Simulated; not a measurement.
Results of a calculation; reference values are marked as such.
Mg2+, 10 electrons, occupied as [Ne] (the NIST ground configuration).

Level of theory: Dirac Kohn-Sham, XLYP, spin-unpolarised, spherical densities, point nucleus (a radial shooting solver on a logarithmic mesh with Libxc functionals).

Energy parts (hartree):
total: -199.65265
kinetic: 199.97563
electron-nucleus: -471.39151
Hartree: 87.93976
exchange-correlation: -16.17653

Orbitals (lengths in bohr, moments of r in powers of bohr; r(max) is where P^2 peaks):
orbital  occ.  eigenvalue (hartree)   r(max)
1s1/2       2             -47.10896  0.08503
2s1/2       2              -3.67142   0.5458
2p1/2       2              -2.46201   0.4753
2p3/2       4              -2.45125   0.4769

The highest occupied level is 2p3/2 at -66.702 eV. For comparison, the ionisation energy in NIST's Atomic Spectra Database is 80.144 eV (measured). In exact Kohn-Sham theory the highest level is minus the ionisation energy, but local and semilocal functionals leave it too shallow, through self-interaction and a potential that decays too fast; potentials with the right tail come closer. The density falls to 0.001 e/bohr^3 at r = 2.23 bohr.

The calculation behind this needed 0.07 s of wall time on one thread (processor not recorded).
